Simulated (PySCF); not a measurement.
# C₆ coefficients of unlike pairs at UHF

Calculated with PySCF 2.14 from the dipole response of each species, C₆(A,B) = (3/π) ∫ α_A(iu) α_B(iu) du, in atomic units, from isotropic polarisabilities. For ions this is the dispersion term alone; charge-induced terms of lower order in 1/R come first.

| species | configuration | basis | relativity | α (bohr³) | C₆ (like pair) |
| --- | --- | --- | --- | --- | --- |
| Pb⁺ | [Xe] 4f14 5d10 6s2 6p1 (2P) | aug-cc-pwCVTZ-PP with ECP60MDF (8s7p6d4f1g) | core potential | 28.78 | 253.9 |
| At²⁺ | [Xe] 4f14 5d10 6s2 6p3 (4S) | aug-cc-pwCVTZ-DK3 (11s10p8d5f1g) | spin-free X2C | 15.82 | 131.6 |
| Si³⁺ | [Ne] 3s1 (2S) | aug-cc-pVQZ-DK (7s6p4d3f2g) | spin-free X2C | 7.824 | 15.31 |
| Bi | [Xe] 4f14 5d10 6s2 6p3 (4S) | aug-cc-pVTZ-DK3 (9s8p6d3f) | spin-free X2C | 49.86 | 594.1 |

(1) Estimate C₆ for Si³⁺ with Pb⁺.

No spin-orbit coupling is included, so At²⁺, Bi, close to jj coupling, stand for model states.

The other pairs:

```tsv
pair	C₆
Bi, Si³⁺	95.23
Bi, Pb⁺	384.5
Si³⁺, At²⁺	41.90
At²⁺, Pb⁺	179.0
Bi, At²⁺	263.7
```

## Answers

(1) The integral gives 61.42. The combination rule 2 C_A C_B / (C_A α_B/α_A + C_B α_A/α_B) gives 62.02 and the geometric mean 62.34.
